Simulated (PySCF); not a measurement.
Start geometry of phenylboronic acid (`OB(O)c1ccccc1`) from GFN2-xTB (Å):
```
atom  x, y, z in Å
O1     2.5514   -1.2410   -0.6620
B2     1.9906   -0.0858   -0.2434
O3     2.8205    0.9682   -0.0023
C4     0.4201   -0.0353   -0.0588
C5    -0.3354   -1.1990   -0.2104
C6    -1.7091   -1.1908   -0.0572
C7    -2.3653   -0.0109    0.2520
C8    -1.6375    1.1565    0.4079
C9    -0.2627    1.1408    0.2544
H10    3.5046   -1.1961   -0.7468
H11    2.4037    1.7742    0.2964
H12    0.1801   -2.1155   -0.4538
H13   -2.2716   -2.1051   -0.1808
H14   -3.4393    0.0001    0.3697
H15   -2.1429    2.0812    0.6487
H16    0.2852    2.0676    0.3750
```

What comes out of this run: PBE0-D3(BJ)/def2-SVP geometry optimisation, gas phase in PySCF?

```
atom  x, y, z in Å
O1     2.471   -1.195   -0.808
B2     1.902   -0.019   -0.432
O3     2.715    1.064   -0.261
C4     0.346    0.021   -0.217
C5    -0.409   -1.154   -0.361
C6    -1.789   -1.150   -0.177
C7    -2.446    0.035    0.155
C8    -1.717    1.214    0.301
C9    -0.336    1.200    0.115
H10    3.426   -1.107   -0.907
H11    2.248    1.854    0.022
H12    0.107   -2.081   -0.622
H13   -2.359   -2.076   -0.293
H14   -3.529    0.040    0.299
H15   -2.226    2.146    0.559
H16    0.211    2.142    0.233
```

The energy falls by 0.90 kcal/mol over 5 energy and gradient evaluations, the largest force component goes from 0.0110 to 4.3e-04 Eh/bohr, and the atoms move by 0.038 Å rms after alignment. Among the bonds, C5–H12, C6–H13, C7–H14, C8–H15 and C9–H16 change most and about equally (+0.012 to +0.013 Å). Bonds longer at the end by more than 0.005 Å: 14 of 16; shorter: 1. Among the angles that change most is B2–O3–H11, from 116.2° to 113.5°. Rotational constants go from 3743, 1125, 865.9 to 3692, 1127, 863.4 MHz. The orientation of the end geometry is arbitrary; only internal coordinates are fixed.

The run used 161 basis functions and 33 SCF cycles in all. Time: 54 s wall. Hardware: an Arm Neoverse V1 with one thread, shared host.

Whether it is a minimum is left open (no frequencies). The numbers are those of one conformer.
